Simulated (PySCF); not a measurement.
Two species compared at the same levels of theory.

First species: C5H5O2P.
Cartesian coordinates in Å at the GFN2-xTB level; atoms count from 1:
```
atom  x, y, z in Å
C1    -2.002    0.470    0.099
C2    -1.067   -0.709    0.056
O3    -1.436   -1.861    0.079
C4     0.361   -0.361   -0.018
C5     1.418   -1.234   -0.068
P6     2.953   -0.383   -0.150
C7     2.039    1.070   -0.110
O8     0.717    0.934   -0.042
H9    -1.772    1.089    0.963
H10   -3.030    0.122    0.155
H11   -1.866    1.078   -0.793
H12    1.288   -2.300   -0.057
H13    2.394    2.087   -0.132
```

Second species: C3H5O2P.
SMILES: `COCP=C=O`

Levels: B3LYP/def2-SVPD for dipole moment, HOMO energy, LUMO energy, HOMO–LUMO gap, static isotropic polarisability and electronic spatial extent ⟨r²⟩ about the centre of nuclear charge; TDDFT B3LYP/def2-SVPD for lowest singlet excitation; TDA B3LYP/def2-SVPD for lowest triplet excitation (Tamm–Dancoff); GFN2-xTB for rotational constant A and rotational constant C. Geometries: GFN2-xTB. Each species is one conformer at its optimised geometry, gas phase, non-relativistic unless stated. Electronic properties by PySCF.

The conformers computed, where there is a choice (atom-mapped SMILES and torsion angles):
- `[CH3:1][C:2](=[O:3])[c:4]1[cH:5][p:6][cH:7][o:8]1`: C1–C2–C4–C5 180°
- `[CH3:1][O:2][CH2:3][P:4]=[C:5]=[O:6]`: C1–O2–C3–P4 -68°, O2–C3–P4–C5 -71°

Values for the first species:

* Dipole moment: 2.83 D
* HOMO energy: -7.13 eV
* LUMO energy: -2.21 eV
* HOMO–LUMO gap: 4.92 eV
* Lowest singlet excitation: 3.77 eV
* Lowest triplet excitation (Tamm–Dancoff): 3.06 eV
* Static isotropic polarisability: 90.2 au
* Electronic spatial extent ⟨r²⟩ about the centre of nuclear charge: 1149 bohr²
* Rotational constant A: 4.374 GHz
* Rotational constant C: 0.945 GHz

Estimate the same properties for the second species, and the change in each.

```json
{"property": "dipole moment", "first": "2.83 D", "second": "2.35 D", "second less first": "-0.48 D"}
{"property": "HOMO energy", "first": "-7.13 eV", "second": "-6.55 eV", "second less first": "+0.58 eV"}
{"property": "LUMO energy", "first": "-2.21 eV", "second": "-2.10 eV", "second less first": "+0.11 eV"}
{"property": "HOMO–LUMO gap", "first": "4.92 eV", "second": "4.45 eV", "second less first": "-0.47 eV"}
{"property": "lowest singlet excitation", "first": "3.77 eV", "second": "2.98 eV", "second less first": "-0.79 eV"}
{"property": "lowest triplet excitation (Tamm–Dancoff)", "first": "3.06 eV", "second": "2.64 eV", "second less first": "-0.42 eV"}
{"property": "static isotropic polarisability", "first": "90.2 au", "second": "72.6 au", "second less first": "-17.6 au"}
{"property": "electronic spatial extent ⟨r²⟩ about the centre of nuclear charge", "first": "1149 bohr²", "second": "791 bohr²", "second less first": "-358 bohr²"}
{"property": "rotational constant A", "first": "4.374 GHz", "second": "5.210 GHz", "second less first": "+0.836 GHz"}
{"property": "rotational constant C", "first": "0.945 GHz", "second": "1.541 GHz", "second less first": "+0.596 GHz"}
```

On the first: The polarisability is 13.36 Å³ as a volume (1 au = 0.148185 Å³), or 1.37 au for each of the 66 electrons. No computed singlet falls in the visible range (750 to 380 nm, 1.65 to 3.26 eV); S1 lies 0.51 eV above its blue end.

On the second: S1 lies 1.47 eV below the HOMO–LUMO gap; its leading configuration is HOMO→LUMO, weight 0.99. The principal polarisabilities are 58.2, 66.6 and 92.9 au; their mean is the isotropic value.

Of two timed runs behind this (TDDFT B3LYP/def2-SVPD; inputs of 11 to 13 atoms), the shorter took 16 s of wall time and the longer 1.7 min, on one thread (processor not recorded).
